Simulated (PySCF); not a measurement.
PySCF input file for 2-methylbut-1-ene (C5H10), SMILES C(C)C(C)=C, PBE/def2-TZVP. Coordinates come from a PBE0-D3(BJ)/def2-SVP optimisation. One conformer was computed; it need not be the lowest.

```python
import numpy as np
from pyscf import gto, scf, dft, lo
from pyscf.data import radii
from pyscf.prop.polarizability import rks as pol

mol = gto.M(
    atom='''
    C    -0.92753723   -1.46460556    0.57350389
    C    -0.50588631   -0.24241215    0.22841696
    C    -1.38759190    0.72048373   -0.51100213
    C     0.88297934    0.23551707    0.56545988
    C     1.75707991    0.51786330   -0.65360952
    H    -1.93603998   -1.81161228    0.33040264
    H    -0.27749782   -2.15890962    1.11390422
    H    -1.47567330    1.67311528    0.03861202
    H    -0.97121084    0.96814516   -1.50139387
    H    -2.39738507    0.31438772   -0.66169703
    H     0.80318098    1.15703972    1.17135507
    H     1.37485801   -0.51398031    1.20529297
    H     2.76739938    0.83026058   -0.34898245
    H     1.85603634   -0.38055762   -1.28245010
    H     1.34206935    1.32103311   -1.28165814
    ''',
    basis='def2-TZVP',
    charge=0,
    spin=0,
    max_memory=1600,
    verbose=4,
)
mf = dft.RKS(mol, xc='pbe').density_fit(auxbasis='def2-universal-jkfit')
mf.grids.level = 3
mf.conv_tol = 1e-10
mf.max_cycle = 100
mf.kernel()
mf.analyze()

# [left out here: the lines that compute and print the populations, bond orders and multipoles]
```

Log of the run:

```
[...]
MO #174 energy= 3.33541047168361   occ= 0
MO #175 energy= 3.36531960829924   occ= 0
MO #176 energy= 3.4004211093216    occ= 0
MO #177 energy= 3.4424108996141    occ= 0
MO #178 energy= 3.47757354417912   occ= 0
MO #179 energy= 3.52428997423747   occ= 0
MO #180 energy= 3.57422755983414   occ= 0
MO #181 energy= 3.58163292538818   occ= 0
MO #182 energy= 3.5891349032105    occ= 0
MO #183 energy= 3.67281253696125   occ= 0
MO #184 energy= 3.68759550407279   occ= 0
MO #185 energy= 3.71393965365203   occ= 0
MO #186 energy= 3.77124860485024   occ= 0
MO #187 energy= 3.81538143314278   occ= 0
MO #188 energy= 3.86013657413991   occ= 0
MO #189 energy= 3.9086336916727    occ= 0
MO #190 energy= 3.93439602309493   occ= 0
MO #191 energy= 3.96200463477156   occ= 0
MO #192 energy= 4.00936813621658   occ= 0
MO #193 energy= 4.05022879097264   occ= 0
MO #194 energy= 4.07193850801583   occ= 0
MO #195 energy= 4.16393676824546   occ= 0
MO #196 energy= 4.21382006239751   occ= 0
MO #197 energy= 4.26889116725354   occ= 0
MO #198 energy= 4.30770228919502   occ= 0
MO #199 energy= 4.33628142016794   occ= 0
MO #200 energy= 4.35724666857555   occ= 0
MO #201 energy= 4.40136461171086   occ= 0
MO #202 energy= 4.44850681022396   occ= 0
MO #203 energy= 4.46978260418152   occ= 0
MO #204 energy= 4.51222586722537   occ= 0
MO #205 energy= 4.6319604019429    occ= 0
MO #206 energy= 4.66081184791564   occ= 0
MO #207 energy= 4.7420070514764    occ= 0
MO #208 energy= 4.79805844308214   occ= 0
MO #209 energy= 5.04611296673096   occ= 0
MO #210 energy= 5.1154639005965    occ= 0
MO #211 energy= 21.8893164831104   occ= 0
MO #212 energy= 22.0141323100814   occ= 0
MO #213 energy= 22.1099026613445   occ= 0
MO #214 energy= 22.2006647825191   occ= 0
MO #215 energy= 22.6036965983225   occ= 0
 ** Mulliken pop on meta-lowdin orthogonal AOs  **
 ** Mulliken pop  **
pop of  0 C 1s            1.99985
pop of  0 C 2s            1.02938
pop of  0 C 3s            0.00334
pop of  0 C 4s            0.00045
pop of  0 C 5s            0.00005
pop of  0 C 2px           1.10101
pop of  0 C 2py           1.06743
pop of  0 C 2pz           1.07729
pop of  0 C 3px           0.00350
pop of  0 C 3py           0.00476
pop of  0 C 3pz           0.00504
pop of  0 C 4px           0.00040
pop of  0 C 4py           0.00109
pop of  0 C 4pz           0.00084
pop of  0 C 3dxy          0.00089
pop of  0 C 3dyz          0.00096
pop of  0 C 3dz^2         0.00093
pop of  0 C 3dxz          0.00084
pop of  0 C 3dx2-y2       0.00123
pop of  0 C 4dxy          0.00034
pop of  0 C 4dyz          0.00018
pop of  0 C 4dz^2         0.00006
pop of  0 C 4dxz          0.00004
pop of  0 C 4dx2-y2       0.00016
pop of  0 C 4f-3          0.00040
pop of  0 C 4f-2          0.00042
pop of  0 C 4f-1          0.00023
pop of  0 C 4f+0          0.00034
pop of  0 C 4f+1          0.00022
pop of  0 C 4f+2          0.00016
pop of  0 C 4f+3          0.00040
pop of  1 C 1s            1.99986
pop of  1 C 2s            0.96293
pop of  1 C 3s            0.00316
pop of  1 C 4s            0.00021
pop of  1 C 5s            0.00008
pop of  1 C 2px           0.98657
pop of  1 C 2py           1.02087
pop of  1 C 2pz           0.96111
pop of  1 C 3px           0.00295
pop of  1 C 3py           0.00323
pop of  1 C 3pz           0.00299
pop of  1 C 4px           0.00027
pop of  1 C 4py           0.00067
pop of  1 C 4pz           0.00041
pop of  1 C 3dxy          0.00068
pop of  1 C 3dyz          0.00126
pop of  1 C 3dz^2         0.00092
pop of  1 C 3dxz          0.00057
pop of  1 C 3dx2-y2       0.00083
pop of  1 C 4dxy          0.00043
pop of  1 C 4dyz          0.00016
pop of  1 C 4dz^2         0.00011
pop of  1 C 4dxz          0.00021
pop of  1 C 4dx2-y2       0.00035
pop of  1 C 4f-3          0.00031
pop of  1 C 4f-2          0.00032
pop of  1 C 4f-1          0.00024
pop of  1 C 4f+0          0.00031
pop of  1 C 4f+1          0.00023
pop of  1 C 4f+2          0.00022
pop of  1 C 4f+3          0.00038
pop of  2 C 1s            1.99985
pop of  2 C 2s            1.03001
pop of  2 C 3s            0.00229
pop of  2 C 4s            0.00075
pop of  2 C 5s            0.00002
pop of  2 C 2px           1.10078
pop of  2 C 2py           1.09574
pop of  2 C 2pz           1.10740
pop of  2 C 3px           0.00208
pop of  2 C 3py           0.00251
pop of  2 C 3pz           0.00201
pop of  2 C 4px           0.00039
pop of  2 C 4py           0.00041
pop of  2 C 4pz           0.00021
pop of  2 C 3dxy          0.00084
pop of  2 C 3dyz          0.00092
pop of  2 C 3dz^2         0.00063
pop of  2 C 3dxz          0.00076
pop of  2 C 3dx2-y2       0.00062
pop of  2 C 4dxy          0.00009
pop of  2 C 4dyz          0.00010
pop of  2 C 4dz^2         0.00015
pop of  2 C 4dxz          0.00012
pop of  2 C 4dx2-y2       0.00036
pop of  2 C 4f-3          0.00048
pop of  2 C 4f-2          0.00031
pop of  2 C 4f-1          0.00013
pop of  2 C 4f+0          0.00027
pop of  2 C 4f+1          0.00043
pop of  2 C 4f+2          0.00034
pop of  2 C 4f+3          0.00007
pop of  3 C 1s            1.99985
pop of  3 C 2s            1.00491
pop of  3 C 3s            0.00215
pop of  3 C 4s            0.00047
pop of  3 C 5s            0.00002
pop of  3 C 2px           1.01711
pop of  3 C 2py           1.10955
pop of  3 C 2pz           1.05148
pop of  3 C 3px           0.00246
pop of  3 C 3py           0.00235
pop of  3 C 3pz           0.00220
pop of  3 C 4px           0.00045
pop of  3 C 4py           0.00032
pop of  3 C 4pz           0.00037
pop of  3 C 3dxy          0.00049
pop of  3 C 3dyz          0.00101
pop of  3 C 3dz^2         0.00048
pop of  3 C 3dxz          0.00084
pop of  3 C 3dx2-y2       0.00087
pop of  3 C 4dxy          0.00028
pop of  3 C 4dyz          0.00025
pop of  3 C 4dz^2         0.00010
pop of  3 C 4dxz          0.00020
pop of  3 C 4dx2-y2       0.00019
pop of  3 C 4f-3          0.00022
pop of  3 C 4f-2          0.00038
pop of  3 C 4f-1          0.00004
pop of  3 C 4f+0          0.00014
pop of  3 C 4f+1          0.00029
pop of  3 C 4f+2          0.00063
pop of  3 C 4f+3          0.00011
pop of  4 C 1s            1.99985
pop of  4 C 2s            1.03488
pop of  4 C 3s            0.00210
pop of  4 C 4s            0.00085
pop of  4 C 5s            0.00003
pop of  4 C 2px           1.09599
pop of  4 C 2py           1.12871
pop of  4 C 2pz           1.06593
pop of  4 C 3px           0.00182
pop of  4 C 3py           0.00177
pop of  4 C 3pz           0.00206
pop of  4 C 4px           0.00036
pop of  4 C 4py           0.00024
pop of  4 C 4pz           0.00036
pop of  4 C 3dxy          0.00049
pop of  4 C 3dyz          0.00095
pop of  4 C 3dz^2         0.00028
pop of  4 C 3dxz          0.00085
pop of  4 C 3dx2-y2       0.00069
pop of  4 C 4dxy          0.00010
pop of  4 C 4dyz          0.00027
pop of  4 C 4dz^2         0.00013
pop of  4 C 4dxz          0.00009
pop of  4 C 4dx2-y2       0.00021
pop of  4 C 4f-3          0.00018
pop of  4 C 4f-2          0.00040
pop of  4 C 4f-1          0.00005
pop of  4 C 4f+0          0.00009
pop of  4 C 4f+1          0.00024
pop of  4 C 4f+2          0.00086
pop of  4 C 4f+3          0.00013
pop of  5 H 1s            0.87904
pop of  5 H 2s            0.00416
pop of  5 H 3s            0.00245
pop of  5 H 2px           0.00060
pop of  5 H 2py           0.00014
pop of  5 H 2pz           0.00026
pop of  6 H 1s            0.87917
pop of  6 H 2s            0.00413
pop of  6 H 3s            0.00245
pop of  6 H 2px           0.00029
pop of  6 H 2py           0.00034
pop of  6 H 2pz           0.00039
pop of  7 H 1s            0.87416
pop of  7 H 2s            0.00355
pop of  7 H 3s            0.00244
pop of  7 H 2px           0.00007
pop of  7 H 2py           0.00047
pop of  7 H 2pz           0.00019
pop of  8 H 1s            0.87178
pop of  8 H 2s            0.00333
pop of  8 H 3s            0.00240
pop of  8 H 2px           0.00015
pop of  8 H 2py           0.00010
pop of  8 H 2pz           0.00052
pop of  9 H 1s            0.87358
pop of  9 H 2s            0.00364
pop of  9 H 3s            0.00237
pop of  9 H 2px           0.00049
pop of  9 H 2py           0.00010
pop of  9 H 2pz           0.00006
pop of  10 H 1s           0.88366
pop of  10 H 2s           0.00360
pop of  10 H 3s           0.00242
pop of  10 H 2px          0.00011
pop of  10 H 2py          0.00042
pop of  10 H 2pz          0.00026
pop of  11 H 1s           0.88372
pop of  11 H 2s           0.00355
pop of  11 H 3s           0.00235
pop of  11 H 2px          0.00020
pop of  11 H 2py          0.00027
pop of  11 H 2pz          0.00025
pop of  12 H 1s           0.87726
pop of  12 H 2s           0.00361
pop of  12 H 3s           0.00230
pop of  12 H 2px          0.00049
pop of  12 H 2py          0.00010
pop of  12 H 2pz          0.00010
pop of  13 H 1s           0.87869
pop of  13 H 2s           0.00373
pop of  13 H 3s           0.00240
pop of  13 H 2px          0.00006
pop of  13 H 2py          0.00039
pop of  13 H 2pz          0.00023
pop of  14 H 1s           0.88358
pop of  14 H 2s           0.00318
pop of  14 H 3s           0.00225
pop of  14 H 2px          0.00014
pop of  14 H 2py          0.00034
pop of  14 H 2pz          0.00026
 [note: PySCF takes these on meta-Lowdin orbitals]
 ** Mulliken atomic charges  **
charge of    0C =     -0.30224
charge of    1C =      0.04716
charge of    2C =     -0.35106
charge of    3C =     -0.20020
charge of    4C =     -0.34097
charge of    5H =      0.11335
charge of    6H =      0.11324
charge of    7H =      0.11913
charge of    8H =      0.12172
charge of    9H =      0.11976
charge of   10H =      0.10954
charge of   11H =      0.10966
charge of   12H =      0.11614
charge of   13H =      0.11450
charge of   14H =      0.11026
Dipole moment(X, Y, Z, Debye):  0.21729,  0.51372, -0.14844
Mulliken charges [-0.2843  0.0674 -0.3659 -0.1392 -0.3757  0.0997  0.1007  0.1166  0.1264
  0.1154  0.0923  0.0937  0.1178  0.1189  0.1162] spin [0. 0. 0. 0. 0. 0. 0. 0. 0. 0. 0. 0. 0. 0. 0.]
lowdin charges [-0.2073 -0.241  -0.2709 -0.2587 -0.3141  0.1217  0.1226  0.1316  0.1309
  0.1296  0.1444  0.1436  0.1226  0.1246  0.1205] spin [0. 0. 0. 0. 0. 0. 0. 0. 0. 0. 0. 0. 0. 0. 0.]
meta_lowdin charges [-0.3022  0.0472 -0.3511 -0.2002 -0.341   0.1134  0.1132  0.1191  0.1217
  0.1198  0.1095  0.1097  0.1161  0.1145  0.1103] spin [0. 0. 0. 0. 0. 0. 0. 0. 0. 0. 0. 0. 0. 0. 0.]
IAO charges [-0.3523  0.0387 -0.4331 -0.2598 -0.425   0.1412  0.1409  0.1474  0.1491
  0.1487  0.1384  0.1387  0.1454  0.1437  0.138 ] spin [0. 0. 0. 0. 0. 0. 0. 0. 0. 0. 0. 0. 0. 0. 0.]
bond order C1-C2: Mayer 1.910, Wiberg (Lowdin) 2.039
bond order C1-C3: Mayer 0.025, Wiberg (Lowdin) 0.234
bond order C2-C3: Mayer 0.987, Wiberg (Lowdin) 1.240
bond order C1-C4: Mayer 0.030, Wiberg (Lowdin) 0.231
bond order C2-C4: Mayer 0.999, Wiberg (Lowdin) 1.170
bond order C3-C4: Mayer -0.017, Wiberg (Lowdin) 0.142
bond order C2-C5: Mayer -0.003, Wiberg (Lowdin) 0.147
bond order C4-C5: Mayer 0.987, Wiberg (Lowdin) 1.283
bond order C1-H6: Mayer 0.944, Wiberg (Lowdin) 0.886
bond order C2-H6: Mayer 0.023, Wiberg (Lowdin) 0.116
bond order C1-H7: Mayer 0.948, Wiberg (Lowdin) 0.884
bond order C2-H7: Mayer 0.017, Wiberg (Lowdin) 0.116
bond order C3-H8: Mayer 0.951, Wiberg (Lowdin) 0.885
bond order C3-H9: Mayer 0.955, Wiberg (Lowdin) 0.883
bond order C3-H10: Mayer 0.965, Wiberg (Lowdin) 0.891
bond order C4-H11: Mayer 0.941, Wiberg (Lowdin) 0.827
bond order C4-H12: Mayer 0.951, Wiberg (Lowdin) 0.831
bond order C5-H13: Mayer 0.960, Wiberg (Lowdin) 0.903
bond order C5-H14: Mayer 0.967, Wiberg (Lowdin) 0.904
bond order C5-H15: Mayer 0.971, Wiberg (Lowdin) 0.903
dipole / D [ 0.2173  0.5137 -0.1484] traceless quadrupole (Buckingham) / D A [[ 1.1221 -0.28    1.6457]
 [-0.28    0.4192 -0.591 ]
 [ 1.6457 -0.591  -1.5413]]
ESP charges [-0.7589  0.3563 -0.5517  0.0706 -0.1923  0.2467  0.2271  0.1425  0.1494
  0.1547  0.0021  0.0039  0.0478  0.0548  0.0469]
Isotropic polarizability 64.3586552454
Polarizability anisotropy 14.336177835
 [note: both in bohr^3. PySCF takes this anisotropy from the diagonal elements alone, so it depends on the axes; the tensor here has large off-diagonal elements (xy 6.49, yz -7.72), and the true, rotation-invariant anisotropy is larger]
```

Self-consistency was reached.
